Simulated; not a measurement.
Np LXXX, 14 electrons, occupied as [Ne] 3s2 3p2. Calculated with a radial shooting solver on a logarithmic mesh with Libxc functionals: scalar-relativistic Kohn-Sham, PBE, spin-polarised, spherical densities, finite nucleus; open shells are filled with parallel spins first (spin-orbit coupling, left out, can overturn this in heavy ions); Fermi nuclear charge, rms radius 5.7436 fm.

Normalised radial functions P(r) = r R(r), r in bohr:

r         2s down    3s up
0.00156    1.5870   0.8192
0.002165   1.8812   0.9681
0.002982   2.1552   1.1040
0.004107   2.3631   1.2011
0.005656   2.4203   1.2128
0.007788   2.2084   1.0747
0.01073    1.5920   0.7148
0.01477    0.4720   0.0884
0.02034   -1.1102  -0.7522
0.02801   -2.8455  -1.5622
0.03858   -4.1260  -1.8641
0.05312   -4.3014  -1.1345
0.07316   -3.2392   0.6591
0.1007    -1.6518   2.5438
0.1387    -0.5085   3.0551
0.1911    -0.0796   1.9429
0.2631    -0.0050   0.6268
0.3624    -0.0001   0.0859

2s down: eigenvalue -29631 eV, 1 radial node at r = 0.0164 bohr, <r> = 0.0558 bohr, 90 % of the charge inside 0.0871 bohr. 3s up: eigenvalue -11973.4 eV, 2 radial nodes at r = 0.0153, 0.0660 bohr, <r> = 0.136 bohr, 90 % of the charge inside 0.198 bohr.

Timing: the calculation behind this needed 0.09 s on one thread (processor not recorded).
